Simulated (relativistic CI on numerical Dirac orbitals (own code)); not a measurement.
**One change at a time: Mc⁴⁸⁺**

Base calculation: Dirac-Coulomb-Breit CI, separate exchange-only KLI orbitals for each configuration, model QED, unscaled Slater integrals.

Configuration list (outside the closed core [Kr] 4d10): 4f14 5s2 5p5, 4f14 5s2 5p4 5d, 4f14 5s 5p6, 4f14 5s2 5p4 5f, 4f14 5s 5p5 5d, 4f14 5s2 5p4 5g, 4f14 5s 5p5 5f, 4f14 5s2 5p3 5d 5f, 4f14 5s 5p5 5g, 4f14 5s2 5p4 6s, 4f13 5s2 5p6, 4f14 5s 5p4 5d2. Double excitations out of closed p, d and f shells are left out; levels of such configurations are missing from the list, as are those of other unlisted configurations, and high levels can miss mixing partners.

Variants: (1) valence Slater integrals scaled by 0.9; (2) Breit term removed; (3) QED terms removed. Shifts of the energy above 4f14 5s2 5p5 2P°_3/2, in eV, for the lowest level and the first level of each name with at least 55 % of one term (blank where a level changes its place among those of its configuration and J or its character, or is not in the variant):

```tsv
Level	Base	Δ(1)	Δ(2)	Δ(3)
4f14 5s2 5p5 2P°_3/2	0.000	0.000	0.000	0.000
4f14 5s2 5p4 5d 2D_3/2	185.590	-0.388	+0.449	+0.640
4f14 5s2 5p4 5d 4F_9/2	224.351	+0.792	+1.254	+0.558
4f14 5s2 5p4 5d 2P_1/2	228.894	+0.430	+1.203	+0.565
4f14 5s2 5p4 5d 2D_5/2	236.873	-0.438	+1.178	+0.558
4f14 5s2 5p5 2P°_1/2	316.208	+0.208	+3.253	+0.101
4f14 5s 5p6 2S_1/2	440.458	+1.387	+1.430	+1.894
4f14 5s2 5p4 5f 4D°_1/2	456.634	+0.130	+1.726	+0.691
4f14 5s2 5p4 5f 4G°_11/2	468.974	+0.265	+2.187	+0.637
4f14 5s2 5p4 5f 2F°_7/2	476.853	-0.590	+2.100	+0.643
4f14 5s2 5p4 5d 4D_1/2	484.027	+1.579	+3.721	+0.748
4f14 5s2 5p4 5d 2G_7/2	492.553	+0.734	+3.814	+0.743
4f14 5s2 5p4 5d 2G_9/2	542.437	+0.837	+4.539	+0.659
4f14 5s2 5p4 6s 4P_5/2	570.240	+0.110	+0.735	-0.629
```

At this charge energies of transitions that change n are usually good to better than 1 %, and those within a shell (Δn = 0) to a few per cent.

Ionisation energy from the two ground configurations alone: base 2096.43 eV; Breit term removed 2098.83 eV; QED terms removed 2096.95 eV.

LS names give the leading component of a level, which can be under half, so a name can repeat, a term be missing and a line seem to break the LS rules.

Timing: 4 timed runs behind this took 1.3 to 1.6 s of wall time each, on one thread of Arm Neoverse N1. The hosts were shared with other jobs.
